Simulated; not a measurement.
One group Y is varied and pulled off as a radical: drum (HSn)5(YSn)O6(HCO2)6. Gas-phase values, no solvent. Each species was relaxed from one start; no search for lower structures was made at this level. In the def2 sets, heavy atoms carry core potentials. Strings in code marks are SMILES.

All values below come from PBE-D3(BJ)/def2-SVP.

```
species                                                                  dipole moment (D)  HOMO–LUMO gap (eV)  LUMO (eV)
-----------------------------------------------------------------------  -----------------  ------------------  ---------
drum radical left after Y is removed ((HSn)5(Sn)O6(HCO2)6, doublet)                   0.20                   –          –
Y = ethyl (drum (HSn)5(ethylSn)O6(HCO2)6)                                             1.34                4.00      -2.50
Y = phenyl                                                                            1.41                3.96      -2.50
Y = 2,2,2-trifluoroethyl (drum (HSn)5(2,2,2-trifluoroethylSn)O6(HCO2)6)               1.35                4.10      -2.63
Y = cyclopentyl (drum (HSn)5(cyclopentylSn)O6(HCO2)6)                                    –                3.91      -2.49
Y = but-3-enyl (drum (HSn)5(but-3-enylSn)O6(HCO2)6)                                      –                3.76      -2.53
Y = methyl (drum (HSn)5(methylSn)O6(HCO2)6)                                           1.09                4.15      -2.50
```
